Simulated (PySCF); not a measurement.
C$_{3}$H$_{6}$Cl (SMILES C[CH]CCl), doublet, at a GFN2-xTB geometry.

Input for PySCF:
```python
from pyscf import gto, scf, dft

mol = gto.Mole()
mol.atom = '''
    C     0.835192   -0.011737   -0.937763
    C     2.084743   -0.177637   -0.169537
    C    -0.254507    0.777394   -0.466430
    H     0.677043   -0.663505   -1.782533
    H     2.085227   -1.137528    0.358041
    Cl   -1.350148   -0.283367    0.715905
    H     2.948546   -0.189084   -0.835151
    H     2.203159    0.612184    0.568440
    H     0.023736    1.600461    0.184586
    H    -0.977760    1.066592   -1.221389
'''
mol.basis = 'sto-3g'
mol.charge = 0
mol.spin = 1
mol.verbose = 4
mol.build()

mf = dft.UKS(mol)
mf.xc = 'pbe'
mf.grids.atom_grid = (99, 590)
mf.grids.prune = None
mf.kernel()
```

Q: What does this run give for the Mulliken (on the basis functions themselves) charges in atom order, nuclear repulsion energy?

A: 
```json
{
 "Mulliken (on the basis functions themselves) charges in atom order": "C1 -0.03, C2 -0.26, C3 -0.14, H4 0.09, H5 0.11, Cl6 -0.20, H7 0.10, H8 0.10, H9 0.12, H10 0.12",
 "nuclear_repulsion_energy": "150.0010 Eh"
}
```

These values belong to the state on which the SCF converged, which isn't shown to be the lowest.

Q: Roughly what does it cost on one core?

A: very roughly 40 core-seconds.
